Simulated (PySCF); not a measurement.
Ligands exchanged one at a time, Si Br-C2H5. All species are isolated molecules in the gas phase. One relaxed conformer stands for each flexible species; it need not be the lowest. Strings in code marks are SMILES.

Method: PBE-D3(BJ)/def2-TZVP // B3LYP-D3(BJ)/def2-SVP in PySCF. All candidates: neutral, multiplicity 1. 

| Quantity | Result |
|---|---|
| HOMO | -7.42 eV |
| HOMO–LUMO gap | 4.64 eV |
| LUMO | -2.78 eV |

Question: Which member has these values?
(A) `CC[Si](Br)(CC)CC`
(B) `CC[Si](Br)(Br)CC` (C–C–Si–Br torsion 64°, Br–Si–C–C torsion -178°)
(C) `CC[Si](Br)(Br)Br` (C–C–Si–Br torsion 60°)
(D) `Br[Si](Br)(Br)Br`

Answer: D, `Br[Si](Br)(Br)Br`. The others give `CC[Si](Br)(Br)CC` (C–C–Si–Br torsion 64°, Br–Si–C–C torsion -178°): -6.76 eV, 5.81 eV, -0.95 eV; `CC[Si](Br)(CC)CC`: -6.45 eV, 6.28 eV, -0.17 eV; `CC[Si](Br)(Br)Br` (C–C–Si–Br torsion 60°): -7.10 eV, 5.21 eV, -1.89 eV
